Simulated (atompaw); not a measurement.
# Pseudopotential generation for Cl: PAW (atompaw), PBE, scalar-relativistic.

```json
{"Element": "chlorine", "Generator": "atompaw 4.2.0.5", "Type": "PAW", "Functional": "PBE", "Relativity": "scalar-relativistic", "Frozen core": "[Ne]", "Valence charge": "7", "Reference configuration": "3s2 3p4.75 (charge +0.25)", "Partial waves": "3s (bound): rc 1.40 bohr; 3s channel at -1.05 Ry: rc 1.40 bohr; 3p (bound): rc 1.40 bohr; 3p channel at -0.5 Ry: rc 1.40 bohr", "Local potential": "troulliermartins scheme with l = 2 at 1 Ry, radius 1.40 bohr", "Core correction": "smooth core density matched at 1.35 bohr", "Augmentation charge": "sinc compensation charge, radius 1.08 bohr; PAW radius 1.40 bohr; waves and projectors: custom rrkj gramschmidtortho"}
```

All-electron outer shells of the reference configuration (PBE, scalar-relativistic, ld1.x):

```
shell  level (eV)  outermost node (bohr)  outermost maximum (bohr)
   2p     -194.61                      –                      0.30
   3s      -23.39                   0.55                      1.27
   3p      -11.15                   0.53                      1.43
```

Results:

```json
{
  "Cutoffs needed": "25 Ry and 40 Ry (the cutoffs (Ry, on a coarse ladder) from which the occupation-weighted sum of valence levels, in a spherical-Bessel basis at the reference potential, stays within 10 and 1 mRy of its value at 400 Ry)",
  "Ghost test": "no extra level below or beside the all-electron valence levels (s, p, d, f tested) (spherical-Bessel basis up to 400 Ry, 20 bohr box)",
  "Lowest eigenvalue of the overlap operator": "0.40 (s channel)",
  "Overlap eigenvalues printed by atompaw (projector basis)": "0.354, 0.667, 1.49, 6.12",
  "Warning": "the pseudo core plus compensation charge is negative at some radii, so no UPF file was written",
  "Share of each valence orbital outside the PAW sphere": "3s 53 %, 3p 66 %"
}
```

Generation and tests took about 0.59 s on one core of a shared server CPU.
